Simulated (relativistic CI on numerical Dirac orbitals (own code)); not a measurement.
# Energy levels of Cf⁴⁹⁺

Computed by Dirac-Coulomb-Breit CI, separate exchange-only KLI orbitals for each configuration, model QED (radiative potential, 1s self-energy scaled to tabulated hydrogen-like ionisation energies), unscaled Slater integrals (own radial code, finite nucleus).

CI space (outside the closed core [Ar] 3d10): 4s²4p⁶4d¹⁰4f³, 4s²4p⁶4d⁹4f⁴, 4s²4p⁶4d¹⁰4f²5s, 4s²4p⁵4d¹⁰4f⁴, 4s²4p⁶4d¹⁰4f²5p, 4s²4p⁶4d¹⁰4f5s², 4s²4p⁴4d¹⁰4f⁵, 4s4p⁶4d¹⁰4f⁴, 4s²4p⁶4d⁹4f³5s, 4s²4p⁶4d¹⁰4f5s5p, 4s²4p⁶4d¹⁰4f²5d, 4s²4p⁶4d¹⁰4f5p², 4s²4p⁶4d⁹4f²5s², 4s²4p⁶4d¹⁰4f5s5d, 4s²4p⁶4d¹⁰4f²5f, 4s²4p⁶4d⁹4f³5p, 4p⁶4d¹⁰4f⁵, 4s²4p⁶4d¹⁰4f5p5d, 4s²4p⁶4d¹⁰4f²5g, 4s²4p⁶4d¹⁰4f²6s, 4s²4p⁶4d¹⁰4f5d², 4s²4p⁵4d¹⁰4f³5s, 4s²4p⁵4d¹⁰4f²5s², 4s²4p⁶4d¹⁰4f²6p, 4s²4p⁶4d¹⁰4f²6d, 4s²4p⁶4d¹⁰4f²6g, 4s4p⁶4d¹⁰4f²5s², 4s²4p⁶4d¹⁰4f²7s, 4p⁶4d¹⁰4f⁴5s. Levels of other configurations are missing.

The lowest level is 4s²4p⁶4d¹⁰4f³ ⁴I°9/2, with 60 % of that term; Hund's rules for 4s²4p⁶4d¹⁰4f³ give ⁴I° with J = 9/2, in agreement.

```csv
No.,Configuration,Term,J,E (eV),%,Next component (%),Lifetime (s)
1,4s²4p⁶4d¹⁰4f³,⁴I°,9/2,0.000,60,32 ²H°,
2,4s²4p⁶4d¹⁰4f³,²D°,3/2,8.473,43,35 ⁴F°,
3,4s²4p⁶4d¹⁰4f³,⁴G°,5/2,13.783,43,34 ²F°,1.43e-02
4,4s²4p⁶4d¹⁰4f³,⁴I°,11/2,18.922,87,12 ²H°,9.43e-06
5,4s²4p⁶4d¹⁰4f³,²G°,9/2,23.365,35,29 ⁴I°,1.48e-05
6,4s²4p⁶4d¹⁰4f³,²K°,13/2,26.065,53,37 ⁴I°,3.21e-04
7,4s²4p⁶4d¹⁰4f³,⁴F°,5/2,26.553,64,20 ²D°,1.79e-05
8,4s²4p⁶4d¹⁰4f³,⁴S°,3/2,26.882,37,31 ⁴F°,1.92e-05
9,4s²4p⁶4d¹⁰4f³,²G°,7/2,26.932,54,24 ⁴F°,5.94e-05
10,4s²4p⁶4d¹⁰4f³,²L°,15/2,30.047,43,42 ²K°,3.35e-03
11,4s²4p⁶4d¹⁰4f³,⁴G°,7/2,30.706,61,20 ⁴F°,1.47e-05
12,4s²4p⁶4d¹⁰4f³,⁴D°,1/2,33.382,62,38 ²P°,1.91e-05
13,4s²4p⁶4d¹⁰4f³,⁴D°,5/2,33.462,39,32 ²D°,1.46e-05
14,4s²4p⁶4d¹⁰4f³,⁴D°,3/2,33.534,43,36 ²D°,3.98e-05
15,4s²4p⁶4d¹⁰4f³,²I°,11/2,33.610,43,41 ²H°,1.79e-04
16,4s²4p⁶4d¹⁰4f³,²H°,9/2,36.303,35,25 ⁴G°,1.90e-04
17,4s²4p⁶4d¹⁰4f³,⁴I°,13/2,41.517,63,34 ²K°,5.80e-06
18,4s²4p⁶4d¹⁰4f³,²H°,9/2,45.751,41,31 ⁴F°,6.80e-06
19,4s²4p⁶4d¹⁰4f³,⁴F°,7/2,46.646,47,34 ²G°,8.89e-06
20,4s²4p⁶4d¹⁰4f³,⁴I°,15/2,46.676,51,43 ²L°,1.28e-05
21,4s²4p⁶4d¹⁰4f³,²H°,11/2,47.044,69,14 ⁴G°,1.20e-05
22,4s²4p⁶4d¹⁰4f³,⁴S°,3/2,48.498,38,31 ²D°,7.48e-06
23,4s²4p⁶4d¹⁰4f³,⁴D°,7/2,48.826,49,22 ²G°,2.28e-05
24,4s²4p⁶4d¹⁰4f³,²D°,5/2,50.942,69,21 ⁴F°,1.15e-05
25,4s²4p⁶4d¹⁰4f³,⁴G°,9/2,51.458,41,38 ²H°,8.35e-06
26,4s²4p⁶4d¹⁰4f³,⁴G°,11/2,53.085,38,37 ²I°,1.40e-05
27,4s²4p⁶4d¹⁰4f³,²P°,1/2,53.213,62,38 ⁴D°,1.22e-05
28,4s²4p⁶4d¹⁰4f³,²I°,13/2,53.943,86,13 ²K°,2.03e-05
29,4s²4p⁶4d¹⁰4f³,²L°,17/2,54.907,100,,2.22e-05
30,4s²4p⁶4d¹⁰4f³,²D°,3/2,55.653,46,39 ⁴D°,6.30e-06
31,4s²4p⁶4d¹⁰4f³,²F°,5/2,57.246,49,31 ⁴D°,4.96e-06
32,4s²4p⁶4d¹⁰4f³,²F°,7/2,60.711,39,32 ²G°,1.15e-05
33,4s²4p⁶4d¹⁰4f³,²G°,9/2,62.163,76,14 ²H°,1.43e-05
34,4s²4p⁶4d¹⁰4f³,²F°,7/2,64.917,53,36 ²G°,1.42e-05
35,4s²4p⁶4d¹⁰4f³,²K°,15/2,65.859,52,34 ⁴I°,5.61e-06
36,4s²4p⁶4d¹⁰4f³,²G°,9/2,69.750,51,24 ²H°,5.62e-06
37,4s²4p⁶4d¹⁰4f³,²H°,11/2,72.582,52,32 ⁴G°,5.29e-06
38,4s²4p⁶4d¹⁰4f³,²D°,5/2,72.777,47,39 ²F°,7.25e-06
39,4s²4p⁶4d¹⁰4f³,²D°,3/2,72.824,44,38 ²P°,5.11e-06
40,4s²4p⁶4d¹⁰4f³,²F°,5/2,85.070,75,17 ²D°,5.53e-06
41,4s²4p⁶4d¹⁰4f³,²F°,7/2,87.803,65,21 ²G°,3.54e-06
42,4s²4p⁶4d⁹4f⁴,⁴H,9/2,327.465,22,14 ⁶I,3.22e-10
43,4s²4p⁶4d⁹4f⁴,⁴H,7/2,329.398,21,18 ⁶H,4.57e-10
44,4s²4p⁶4d⁹4f⁴,⁴I,11/2,332.262,20,15 ²I,6.84e-10
45,4s²4p⁶4d⁹4f⁴,⁶H,5/2,332.489,25,22 ⁴G,3.75e-10
46,4s²4p⁶4d⁹4f⁴,⁶G,3/2,333.781,43,30 ⁴F,9.55e-10
47,4s²4p⁶4d⁹4f⁴,⁴P,1/2,335.153,36,19 ⁴D,2.97e-10
48,4s²4p⁶4d⁹4f⁴,⁴D,3/2,336.467,19,15 ⁴F,7.35e-10
49,4s²4p⁶4d⁹4f⁴,⁴L,13/2,337.144,20,19 ⁴K,2.47e-09
50,4s²4p⁶4d⁹4f⁴,⁴D,5/2,337.795,17,16 ⁴F,3.37e-10
51,4s²4p⁶4d⁹4f⁴,⁴H,9/2,340.222,17,16 ²G,8.72e-10
52,4s²4p⁶4d⁹4f⁴,⁶I,11/2,343.853,26,22 ⁶H,2.90e-10
53,4s²4p⁶4d⁹4f⁴,⁴F,7/2,344.173,16,15 ⁴G,6.17e-10
54,4s²4p⁶4d⁹4f⁴,⁶H,9/2,346.772,26,14 ⁴F,2.15e-10
55,4s²4p⁶4d⁹4f⁴,⁶I,13/2,346.981,26,24 ⁶K,4.82e-10
56,4s²4p⁶4d⁹4f⁴,⁴I,9/2,348.073,30,14 ²H,2.47e-10
57,4s²4p⁶4d⁹4f⁴,⁶P,3/2,348.544,32,25 ⁶D,4.33e-10
58,4s²4p⁶4d⁹4f⁴,⁶F,7/2,348.974,21,19 ⁴F,2.07e-10
59,4s²4p⁶4d⁹4f⁴,⁶F,5/2,349.050,28,20 ⁶D,2.86e-10
60,4s²4p⁶4d⁹4f⁴,⁴K,15/2,349.907,21,20 ⁶K,6.65e-10
61,4s²4p⁶4d⁹4f⁴,⁴H,7/2,350.258,23,22 ⁶G,7.59e-11
62,4s²4p⁶4d⁹4f⁴,⁴G,5/2,350.576,24,23 ⁶H,1.61e-10
63,4s²4p⁶4d⁹4f⁴,⁴I,13/2,351.462,19,17 ²I,2.61e-10
64,4s²4p⁶4d⁹4f⁴,⁴K,11/2,351.779,37,12 ²I,3.95e-10
65,4s²4p⁶4d⁹4f⁴,⁴H,7/2,352.194,35,19 ²G,1.47e-10
66,4s²4p⁶4d⁹4f⁴,⁴L,17/2,352.570,25,18 ⁴M,2.65e-10
67,4s²4p⁶4d⁹4f⁴,⁴M,19/2,353.284,26,18 ²M,1.19e-08
68,4s²4p⁶4d⁹4f⁴,⁶G,5/2,353.460,27,20 ⁴D,2.70e-10
69,4s²4p⁶4d⁹4f⁴,²N,21/2,353.776,30,22 ⁴M,
70,4s²4p⁶4d⁹4f⁴,⁴G,11/2,353.880,19,14 ⁴I,3.43e-10
```

Energies count from the lowest computed level; ° marks odd parity; lifetimes are radiative, by E1, M1, E2, M2 decay to levels of this space only; some are left blank where a channel outside the calculation adds to the decay or the decay crosses a small, uncertain gap.

The mean weight of the leading LS term, summed over parents, in these 70 levels is 42 %, and that of the leading jj configuration (from the same eigenvectors) 91 %, so jj coupling describes them better and the LS labels are nominal.

At this charge energies of transitions that change n are usually good to better than 1 %, and those within a shell (Δn = 0) to a few per cent.

LS names give the leading component of a level, which can be under half, so a name can repeat, a term be missing and a line seem to break the LS rules.

Cost: the calculation behind this needed 21 s (wall time) on one thread (processor not recorded).
